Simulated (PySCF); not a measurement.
**Spinor energies of Md⁶⁹⁺ (mendelevium, charge +69)**

Start: [Ar] 3d10 4s2 4p2; 4p1/2 filled at m_j = -1/2, +1/2. Calculated with PySCF 2.14 in an even-tempered Gaussian basis (15 s from 14 bohr⁻², ratio 2.8; 14 p from 18 bohr⁻², ratio 2.8; 8 d from 32 bohr⁻², ratio 2.8; 4 f from 73 bohr⁻², ratio 3): generalised Hartree-Fock with the X2C-1e Hamiltonian and a Gaussian nucleus; one run each with spin-orbit coupling (SO) switched off, then screened by Boettger's factors.

```json
{"spinor shell": "1s1/2", "electrons": "2", "ε, spin-free (eV)": "-151173.1", "ε, screened SO (eV)": "-151009.6", "weight of nominal j (screened SO)": "1.000", "rms radius, screened SO (bohr)": "0.0131"}
{"spinor shell": "2s1/2", "electrons": "2", "ε, spin-free (eV)": "-33178.7", "ε, screened SO (eV)": "-33120.3", "weight of nominal j (screened SO)": "1.000", "rms radius, screened SO (bohr)": "0.0533"}
{"spinor shell": "2p1/2", "electrons": "2", "ε, spin-free (eV)": "-27551.4", "ε, screened SO (eV)": "-32194.5", "weight of nominal j (screened SO)": "1.000", "rms radius, screened SO (bohr)": "0.0442"}
{"spinor shell": "3s1/2", "electrons": "2", "ε, spin-free (eV)": "-11841.4", "ε, screened SO (eV)": "-11817.0", "weight of nominal j (screened SO)": "1.000", "rms radius, screened SO (bohr)": "0.135"}
{"spinor shell": "3p1/2", "electrons": "2", "ε, spin-free (eV)": "-10273.3", "ε, screened SO (eV)": "-11414.4", "weight of nominal j (screened SO)": "1.000", "rms radius, screened SO (bohr)": "0.127"}
{"spinor shell": "3p3/2", "electrons": "4", "ε, spin-free (eV)": "-10273.3", "ε, screened SO (eV)": "-9872.4", "weight of nominal j (screened SO)": "1.000", "rms radius, screened SO (bohr)": "0.147"}
{"spinor shell": "3d3/2", "electrons": "4", "ε, spin-free (eV)": "-9115.0", "ε, screened SO (eV)": "-9281.1", "weight of nominal j (screened SO)": "1.000", "rms radius, screened SO (bohr)": "0.126"}
{"spinor shell": "3d5/2", "electrons": "6", "ε, spin-free (eV)": "-9115.0", "ε, screened SO (eV)": "-8981.9", "weight of nominal j (screened SO)": "1.000", "rms radius, screened SO (bohr)": "0.131"}
{"spinor shell": "4s1/2", "electrons": "2", "ε, spin-free (eV)": "-5731.7", "ε, screened SO (eV)": "-5723.6", "weight of nominal j (screened SO)": "1.000", "rms radius, screened SO (bohr)": "0.280"}
{"spinor shell": "4p1/2", "electrons": "2", "ε, spin-free (eV)": "-5194.5", "ε, screened SO (eV)": "-5568.1", "weight of nominal j (screened SO)": "1.000", "rms radius, screened SO (bohr)": "0.270"}
```

Where does 2p3/2 lie, and what is the 2p spin-orbit splitting (screened SO)?

At -26014.8 eV, 6179.7 eV above 2p1/2.

```json
{"quantity": "E (hartree)", "spin-free": "-31223.55101", "screened SO": "-31409.06757"}
{"quantity": "M_J", "spin-free": "0", "screened SO": "0"}
{"quantity": "⟨J²⟩", "spin-free": "2.000", "screened SO": "0.000"}
{"quantity": "⟨L²⟩", "spin-free": "2.000", "screened SO": "1.496"}
{"quantity": "⟨S²⟩", "spin-free": "2.000", "screened SO": "1.496"}
```

Breit and QED terms are absent; they matter most for the inner s and p1/2 levels.

Densities and radii are taken from the X2C orbitals without a picture-change correction, which distorts them close to the nucleus.

Without spin-orbit coupling the j labels of p, d and f shells carry no meaning; the spin-free column gives the mean over the occupied spinors of each nl shell.

Run times: of two timed runs behind this, the shorter needed 11 s of wall time and the longer 19 s, on one thread of Arm Neoverse V1. The hosts were shared with other jobs, which can slow a run. Work shared with other runs, such as the integrals, isn't counted.
